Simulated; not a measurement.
`FC(Cl)Br`. The species carries charge 0 and has multiplicity 1.

Q: What are the harmonic wavenumbers in cm⁻¹ at PBE0-D4/def2-TZVP (finite differences of forces, unscaled)? (Best estimate.)

A: The calculation gave: 224, 317, 432, 667, 790, 1122, 1223, 1328, 3160.

Q: Is this a minimum?

A: Yes, all 9 modes are real.

Q: Give the ideal-gas thermochemistry at 298.15 K and 1 bar (rigid rotor, harmonic oscillator; point group C1, symmetry number 1).

A: Zero-point energy 55.4 kJ/mol; H(298) − E = 69.2 kJ/mol; entropy 304.8 J/(mol·K), of which translation 171.1, rotation 113.6, vibration 20.0; G(298) − E = -21.7 kJ/mol.

Q: Rotational constants (cm⁻¹)?

A: 0.2162, 0.06689, 0.05274.

Wall times of runs on this molecule (5 atoms): PBE0-D4/def2-TZVP relaxation, 21 s; PBE0-D4/def2-TZVP vibrational analysis, 66 s. They ran on 2 threads (processor not recorded). The program was a development build.
